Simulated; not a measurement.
Lr IV, configuration [Rn] 5f14.

Calculated with a radial shooting solver on a logarithmic mesh with Libxc functionals: scalar-relativistic Kohn-Sham, PBE, spin-unpolarised, spherical densities, finite nucleus; Fermi nuclear charge, rms radius 5.95 fm (estimated from 0.836 A^(1/3) + 0.57 fm).

Energy parts (hartree):
part                       energy
total                 -37490.4913
kinetic                46602.5494
electron-nucleus      -97133.8126
Hartree                13622.1350
exchange-correlation    -581.3631

Orbitals (lengths in bohr, moments of r in powers of bohr; r(max) is where P^2 peaks):
orbital  occ.  eigenvalue (hartree)   <1/r>    r(max)
1s          2             -5651.081   153.0  0.006493
2s          2             -1106.507   36.15   0.04015
2p          6             -876.6863   27.99   0.03566
3s          2             -289.7665   13.14    0.1147
3p          6             -227.5388   10.90    0.1206
3d         10             -182.7664   9.952   0.09921
4s          2             -79.15232   5.761    0.2543
4p          6             -58.92807   4.888    0.2777
4d         10             -41.86131   4.402    0.2801
4f         14             -24.93954   4.060    0.2385
5s          2             -19.23067   2.685    0.5143
5p          6             -12.68719   2.259    0.5789
5d         10              -6.75939   1.903    0.6429
5f         14              -1.38100   1.352    0.7623
6s          2              -3.54684   1.138     1.071
6p          6              -2.03551  0.8692     1.313

The highest occupied level is 5f at -37.579 eV. The electron density at the nucleus is 1.782e+07 e/bohr^3 (large components only). The density falls to 0.001 e/bohr^3 at r = 3.21 bohr.

Run time: the run behind this took 0.18 s of wall time on one thread (processor not recorded).
